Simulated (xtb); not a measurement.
CF3, SMILES [C-](F)(F)F, charge -1. All values are semi-empirical tight-binding results from xtb (GFN2-xTB unless named), good for trends rather than for accurate numbers. The structure is a stationary point at GFN2-xTB.

Computed properties:
- point group as xtb finds it = C3v
- orbital gap = 9.86 eV
- zero-point energy = 5.5 kcal/mol
- G − E(el) at 298.15 K (modified RRHO) = -10.4 kcal/mol
- static polarisability (D4 model) = 21.3 bohr³
- solvation energy, GFN2-xTB/ALPB(water) = -69.6 kcal/mol
- solvation energy, GFN2-xTB/ALPB(acetonitrile) = -60.3 kcal/mol

**Question.** Give the IR lines (harmonic; lines under 4 % of the strongest left out, lines within 3 cm⁻¹ merged). (The exact figures need the calculation; the answer reports its results.)

**Answer.** ν (cm⁻¹): 769 (vs), 988 (w) (against the strongest line: vs over 80 %, s over 45 %, m over 15 %, w over 4 %, vw less)
